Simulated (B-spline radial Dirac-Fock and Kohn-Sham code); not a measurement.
**Magnetic form factor of the 5f shell of Cm⁶⁺**

System: curium as Cm⁶⁺ in the configuration 1s2 2s2 2p6 3s2 3p6 3d10 4s2 4p6 4d10 4f14 5s2 5p6 5d10 5f4 6s2 6p6.

Calculated with a radial B-spline solver, using configuration-average Dirac-Fock orbitals. ⟨j_K⟩ is the integral of the 5f radial density with the spherical Bessel function j_K(4πsr), s = sin θ/λ.

Hund's rules give S = 2, L = 6, J = 4 for 5f4, so g = 0.600, and the dipole approximation is F = ⟨j0⟩ + C₂⟨j2⟩ with C₂ = (2 − g)/g = 2.333.

```tsv
s (Å⁻¹)	⟨j0⟩	⟨j2⟩	⟨j4⟩	⟨j6⟩	F (dipole)
0	1.0000	0.0000	0.0000	0.0000	1.0000
0.07	0.9536	0.0184	0.0001	0.0000	0.9965
0.08	0.9399	0.0237	0.0002	0.0000	0.9952
0.1	0.9077	0.0362	0.0006	0.0000	0.9920
0.12	0.8698	0.0505	0.0011	0.0000	0.9877
0.14	0.8271	0.0663	0.0020	0.0000	0.9819
0.17	0.7559	0.0918	0.0042	0.0001	0.9701
0.21	0.6522	0.1266	0.0087	0.0004	0.9477
0.25	0.5450	0.1592	0.0156	0.0010	0.9164
0.3	0.4152	0.1926	0.0273	0.0025	0.8646
0.35	0.2983	0.2150	0.0417	0.0052	0.7999
0.42	0.1656	0.2261	0.0639	0.0111	0.6931
0.51	0.0524	0.2106	0.0903	0.0224	0.5438
0.61	-0.0095	0.1693	0.1100	0.0377	0.3857
0.73	-0.0267	0.1108	0.1163	0.0552	0.2317
0.87	-0.0122	0.0534	0.1041	0.0689	0.1124
1.04	0.0129	0.0119	0.0755	0.0726	0.0406
1.24	0.0286	-0.0047	0.0413	0.0630	0.0177
1.49	0.0278	-0.0015	0.0127	0.0422	0.0244
```

Radial moments of the shell: ⟨r²⟩ = 1.315, ⟨r⁴⟩ = 2.931, ⟨r⁶⟩ = 10.29 in powers of bohr.
